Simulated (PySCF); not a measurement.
2,2-difluorooxete (C₃H₂F₂O), SMILES C1(C=CO1)(F)F.

The structure is a stationary point at B3LYP-D3(BJ)/def2-SVP.

All values below come from PySCF with B3LYP-D3(BJ)/def2-SVP.

Harmonic, unscaled wavenumbers; measured fundamentals usually lie a few per cent lower.

Computed normal modes with their intensities:
| mode | ν (cm⁻¹) | IR (km/mol) | moving atoms (share of kinetic energy) |
|---|---|---|---|
| 1 | 239 | 6.1 | C 35 %, F 34 %, H 20 %, O 11 % |
| 2 | 358 | 1.7 | F 43 %, C 25 %, O 16 %, H 16 % |
| 3 | 480 | 5.5 | F 68 %, C 20 %, O 9 % |
| 4 | 519 | 3.4 | O 33 %, C 30 %, F 25 %, H 12 % |
| 5 | 643 | 3.1 | F 41 %, C 25 %, O 25 %, H 9 % |
| 6 | 701 | 50.7 | H 74 %, C 21 % |
| 7 | 755 | 0.7 | F 71 %, C 17 %, O 9 % |
| 8 | 864 | 80.5 | C 63 %, O 30 % |
| 9 | 929 | 3.6 | H 66 %, C 33 % |
| 10 | 984 | 11.4 | H 43 %, C 39 %, O 17 % |
| 11 | 1081 | 11.7 | H 51 %, C 41 % |
| 12 | 1107 | 106.2 | H 35 %, O 32 %, C 30 % |
| 13 | 1248 | 307.1 | C 76 %, F 22 % |
| 14 | 1296 | 30.7 | C 52 %, H 34 %, O 12 % |
| 15 | 1349 | 337.4 | C 81 %, F 10 %, H 9 % |
| 16 | 1647 | 34.9 | C 88 %, H 12 % |
| 17 | 3248 | 2.0 | H 91 %, C 9 % |
| 18 | 3306 | 4.4 | H 89 %, C 11 % |
